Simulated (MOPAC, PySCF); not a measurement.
C14H8O4Ru2 with the pieces (SMILES) [C-]#[O+], c1cc[c-](-[c-]2cccc2)c1, neutral singlet in the gas phase. The multiplicity was assumed; other spin states weren't computed. In the def2 sets core potentials replace the inner electrons of Ru.

Cartesian coordinates (Å):
```xyz
28

C      0.7073     0.0240    -1.5127
C      1.5744    -1.1137    -1.3004
H      1.2820    -2.1669    -1.3711
C      2.8820    -0.6244    -0.9689
H      3.7663    -1.2409    -0.7704
C      2.8382     0.8080    -0.9742
H      3.6832     1.4790    -0.7816
C      1.5028     1.2135    -1.3094
H      1.1467     2.2463    -1.3888
Ru     1.4191     0.0536     0.6434
C      1.5214     1.3784     1.9371
O      1.6369     2.2412     2.7143
C      1.6195    -1.2388     1.9583
O      1.7983    -2.0751     2.7523
C     -0.7484    -0.0210    -1.4929
C     -1.5381    -1.2110    -1.2703
H     -1.1843    -2.2436    -1.3616
C     -2.8638    -0.8062    -0.8980
H     -3.7032    -1.4776    -0.6838
C     -2.9074     0.6263    -0.8887
H     -3.7860     1.2423    -0.6649
C     -1.6093     1.1162    -1.2547
H     -1.3189     2.1695    -1.3313
Ru    -1.4010    -0.0550     0.6817
C     -1.5653     1.2349     2.0041
O     -1.7223     2.0700     2.8040
C     -1.4679    -1.3823     1.9752
O     -1.5619    -2.2466     2.7536
```
Charge 0, multiplicity 1.

All levels are single points at this geometry (PBE-D3(BJ)/def2-SVP); Pople sets use spherical d functions. Orbital energies aren't observables, and empty levels follow the basis.

```tsv
level	HOMO (eV)	LUMO (eV)	gap (eV)	dipole (D)	vertical IE, Delta-SCF (eV)
PBE-D3(BJ)/def2-SVP in PySCF	-5.21	-2.21	3.00	6.04	7.38
TPSSh-D3(BJ)/def2-SVP in PySCF	-5.71	-1.78	3.93	6.31	7.46
B3LYP/6-31G* (LANL2DZ on Ru) in PySCF	-6.04	-1.47	4.57	6.13	7.51
PBE/6-31G* (LANL2DZ on Ru) in PySCF	-5.14	-2.13	3.01	6.01	7.32
PM6 in MOPAC	-7.91	-2.41	5.50	0.52	–
PM7 in MOPAC	-6.96	-1.72	5.24	0.49	–
```
